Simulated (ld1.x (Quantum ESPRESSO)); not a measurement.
## selenium: excitation energies, all-electron against PAW

* Element: Se
* Generator: ld1.x (Quantum ESPRESSO) 7.5
* Type: PAW
* Functional: PBEsol
* Relativity: scalar-relativistic
* Frozen core: [Ar]
* Valence charge: 16
* Reference configuration: 3d10 4s2 4p2 (charge +2)
* Partial waves: 4s (bound): rcut 1.55, rcutus 1.65 bohr; 4s channel at -2.2 Ry: rcut 1.55, rcutus 1.65 bohr; 4p (bound): rcut 1.35, rcutus 1.85 bohr; 4p channel at 0.45 Ry: rcut 1.35, rcutus 1.85 bohr; 3d (bound): rcut 0.45, rcutus 0.55 bohr; 3d channel at -4.75 Ry: rcut 0.45, rcutus 0.55 bohr
* Local potential: all-electron potential smoothed inside 0.60 bohr (lloc = -1)
* Core correction: a·sin(br)/r model core, default radius (core density twice the valence density)
* Augmentation charge: BESSEL, radius 0.35 bohr

Energies are relative to the spin-unpolarised reference configuration 3d10 4s2 4p2; without spin polarisation the order of configurations can differ from experiment. Not all tests gave a result: test run stopped at test 5 of 7 (negative rho).

Its overlap operator is not positive definite in a basis up to 400 Ry (lowest eigenvalue s -0.05), so the file is unfit for use: the generalised eigenproblem breaks down once the basis is large enough, and its test numbers describe a broken file.

```json
{"valence configuration": "3d10 4s2 4p4", "charge": "0", "ΔE all-electron (eV)": "-31.217", "error AE − PS (meV)": "+227"}
{"valence configuration": "3d10 4s2 4p3", "charge": "+1", "ΔE all-electron (eV)": "-20.367", "error AE − PS (meV)": "+114"}
{"valence configuration": "3d10 4s2 4p1", "charge": "+3", "ΔE all-electron (eV)": "30.901", "error AE − PS (meV)": "+239"}
{"valence configuration": "3d10 4s2 4p4.3", "charge": "-0.3", "ΔE all-electron (eV)": "-32.809", "error AE − PS (meV)": "+246"}
```

Levels in the configuration 3d10 4s2 4p4.3:

```csv
level,all-electron (eV),pseudo (eV)
3d,-50.386,-49.492
4s,-14.727,-14.769
4p,-4.131,-4.178
```

Note: ghost state, extra bound levels that the all-electron valence spectrum of the same l lacks: p at -239.6 eV (s not tested). A true bound ghost makes a file unfit for plane-wave use.

Run time: the run behind this took 2.6 s on one thread (processor not recorded).
